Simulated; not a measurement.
Species: H₃PO, charge 0, singlet.
wB97X-D3(BJ)/def2-SVP geometry:
```
P
O 1 1.5639
H 1 1.4577 2 107.09
H 2 1.4700 1 64.09 3 78.73
H 4 0.9671 2 140.36 1 5.49
```
Charge 0, spin multiplicity 1.

Hartree-Fock and CCSD correlation energies in hartree. UHF or UKS for unpaired electrons; spin-orbit terms are left out. Correlated methods leave the cores frozen. No relativity.

```json
[
 {"basis": "cc-pV(T+d)Z", "X": "3", "E(HF)": "-417.25578", "E(corr, CCSD)": "-0.44379"},
 {"basis": "cc-pV(Q+d)Z", "X": "4", "E(HF)": "-417.26739", "E(corr, CCSD)": "-0.47172"},
 {"basis": "cc-pV(5+d)Z", "X": "5", "E(HF)": "-417.27027", "E(corr, CCSD)": "withheld"}
]
```

Fit E(corr) = E∞ + A/X³ to X = 3 and 4, predict X = 5, and compare with the run.

A = (-0.44379 - (-0.47172))/(1/27 - 1/64) = 1.3044; E∞ = -0.47172 - A/64 = -0.49210; at X = 5, E∞ + A/125 = -0.48167. The run gave -0.48158, 0.09 mEh above the prediction. The same form on X = 4 and 5 gives E∞ = -0.49192, 0.18 mEh above the first estimate.
